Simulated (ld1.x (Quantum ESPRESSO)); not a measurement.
Pseudopotential generation for titanium (Ti): RRKJ, LDA (PZ), scalar-relativistic.

Ti, norm-conserving RRKJ (Kleinman–Bylander form), made with ld1.x (Quantum ESPRESSO) 7.5 (LDA (PZ), scalar-relativistic). Core [Ne], reference 3s2 3p6 3d3 4s1 4p0. Waves: 3p (bound): rc 1.80 bohr; 3d (bound): rc 2.70 bohr; 3s (bound): rc 1.35 bohr. Local part: the s channel. Core correction: full core density, not smoothed (it rises at the typed radius of 1.30 bohr, so ld1.x skipped the fit). rho0 = 0.02.

Occupied shells without a wave of their own: 4s. They enter only through the test configuration that unscreens the potential, and ld1.x also counts them in the model core charge.

All-electron outer shells of the reference configuration (LDA (PZ), scalar-relativistic, ld1.x):

```csv
shell,level (eV),outermost node (bohr),outermost maximum (bohr)
2s,-531.67,0.09,0.27
2p,-440.24,–,0.22
3s,-58.94,0.40,0.87
3p,-35.61,0.37,0.90
4s,-3.88,1.26,3.03
3d,-2.09,–,1.01
4p,-1.19,1.42,4.14
```

Problem. Does the generator finish with these settings?

Solution. Yes, a potential is produced.

Problem. Estimate the cutoffs (Ry, on a coarse ladder) from which the occupation-weighted sum of valence levels, in a spherical-Bessel basis at the reference potential, stays within 10 and 1 mRy of its value at 400 Ry.

Solution. 70 Ry and 100 Ry.

Problem. Does the potential have ghost states?

Solution. No extra level below or beside the all-electron valence levels (p, d, s, f tested).

Problem. Which valence shell sets the plane-wave cutoff?

Solution. 3s: its level needs 90 Ry to come within 1 mRy, against 40 Ry for 4s.

Problem. Tests: 3s2 3p6 3d2 4s2 4p0; 3s2 3p6 3d2 4s1 4p0; 3s2 3p6 3d2 4s0 4p0; 3s2 3p6 3d0 4s0 4p0; 3s2 3p6 3d2 4s0 4p1; 3s2 3p6 3d1 4s0 4p0; 3s2 3p6 3d2 4s0 4p2. Which has the largest error in its energy relative to the reference configuration, and how large is it?

Solution. 3s2 3p6 3d0 4s0 4p0, with +2364 meV (all-electron minus pseudo) on +91.00 eV.

ld1.x takes every shell without a wave as core, so the model core holds the 4s electrons as well and exchange and correlation see them twice. This cancels in the reference configuration, but the file is broken for other ones, and its errors say nothing about a proper core correction.

Timing: the calculation behind this took 3 s of wall time on one thread (processor not recorded).
